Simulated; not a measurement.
Start from `C#CBF` and change one atom or group to get `C#CB(C)F`.

PBE0-D4/def2-TZVP geometries, multiplicity 1.

```
                                                                                  property  `C#CBF`
ideal-gas entropy at 298 K and 1 bar (rigid rotor, harmonic PBE0-D4/def2-TZVP) / J/(mol·K)      280
                                                         HOMO energy (PBE/def2-TZVPP) / eV    -7.38
                                                       LUMO energy (B3LYP/def2-TZVPP) / eV    -2.11
                                                     LUMO energy (ωB97M-V/def2-TZVPP) / eV     0.20
                                                        LUMO energy (PBE0/def2-TZVPP) / eV    -1.89
                                        size of the dipole moment (ωB97M-V/def2-TZVPP) / D     1.54
```

Question: Give the same properties after the change, and the shifts. (Estimate.)

Answer: The calculation gave: 
```csv
property,`C#CB(C)F`,shift
"ideal-gas entropy at 298 K and 1 bar (rigid rotor, harmonic PBE0-D4/def2-TZVP) / J/(mol·K)",329,49
HOMO energy (PBE/def2-TZVPP) / eV,-7.15,0.23
LUMO energy (B3LYP/def2-TZVPP) / eV,-1.60,0.51
LUMO energy (ωB97M-V/def2-TZVPP) / eV,0.71,0.51
LUMO energy (PBE0/def2-TZVPP) / eV,-1.39,0.50
size of the dipole moment (ωB97M-V/def2-TZVPP) / D,1.56,0.02
```

With PBE0 the HOMO rises by 0.23 eV and the LUMO rises by 0.50 eV, so the gap widens by about 0.27 eV. PBE moves the HOMO by 0.23 eV and ωB97M-V by 0.21 eV. The zero-point energy changes by 73.6 kJ/mol with +9 modes. Dipoles are sizes alone; their direction can turn. Modes under 60 cm⁻¹, often nearly free rotors, make the harmonic entropy too high.

B3LYP here is the variant with VWN-RPA as its local correlation; programs differ in this.

Positive LUMOs are unbound, so they and the gaps depend on the basis.

Wall times of runs on species here (6 to 9 atoms): PBE0-D4/def2-TZVPP single point (2 runs), 1.3 to 2.1 s each; B97M-V/def2-TZVPP single point (2 runs), 3.6 to 4.7 s each; wB97M-V/def2-TZVPP single point (2 runs), 4.1 to 6.5 s each; PBE0-D4/def2-TZVP relaxation (2 runs), 8.5 to 76 s each; PBE0-D4/def2-TZVP vibrational analysis (2 runs), 37 to 77 s each. They ran on 2 threads (processor not recorded). The program was a development build.
